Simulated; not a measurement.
All-electron atom: Ac in [Rn] 6d1 7s2. All-electron calculation, scalar-relativistic Kohn-Sham, PBE, spin-polarised, spherical densities, finite nucleus; open shells are filled with parallel spins first (spin-orbit coupling, left out, can overturn this in heavy ions); Fermi nuclear charge, rms radius 5.6697 fm. Program: a radial shooting solver on a logarithmic mesh with Libxc functionals.

Radial electron density D(r) = 4 pi r^2 rho(r):

| r (bohr) | D(r) (e/bohr) | spin D(r) |
|---|---|---|
| 0.001485 | 31.09 | -0.00000787 |
| 0.002045 | 45.74 | -0.0000119 |
| 0.002817 | 64.72 | -0.0000180 |
| 0.003879 | 86.89 | -0.0000277 |
| 0.005342 | 108.7 | -0.0000455 |
| 0.007415 | 124.2 | -0.0000837 |
| 0.01021 | 126.5 | -0.000164 |
| 0.01406 | 117.5 | -0.000318 |
| 0.01937 | 112.6 | -0.000511 |
| 0.02667 | 131.3 | -0.000426 |
| 0.03673 | 164.8 | 0.000899 |
| 0.05099 | 168.4 | 0.00488 |
| 0.07021 | 140.1 | 0.0102 |
| 0.09669 | 148.3 | 0.0106 |
| 0.1332 | 162.9 | 0.00237 |
| 0.1834 | 113.4 | 0.00183 |
| 0.2546 | 105.8 | 0.0187 |
| 0.3506 | 109.6 | 0.0124 |
| 0.4828 | 56.84 | 0.00121 |
| 0.6648 | 36.11 | 0.0491 |
| 0.9156 | 25.25 | 0.0383 |
| 1.271 | 11.86 | -0.0108 |
| 1.75 | 7.061 | 0.147 |
| 2.41 | 3.332 | 0.337 |
| 3.319 | 1.373 | 0.304 |
| 4.571 | 0.7008 | 0.153 |
| 6.346 | 0.2121 | 0.0365 |
| 8.739 | 0.02767 | 0.00423 |
| 12.03 | 0.001198 | 0.000226 |

D(r) has 4 maxima, at r = 0.00913, 0.0445, 0.124, 0.308 bohr, and minima at 0.0182, 0.0785, 0.220 bohr, inside which lie 1.85, 10.89, 30.13 electrons.

Timing: the run behind this took 3.9 s on one thread (processor not recorded).
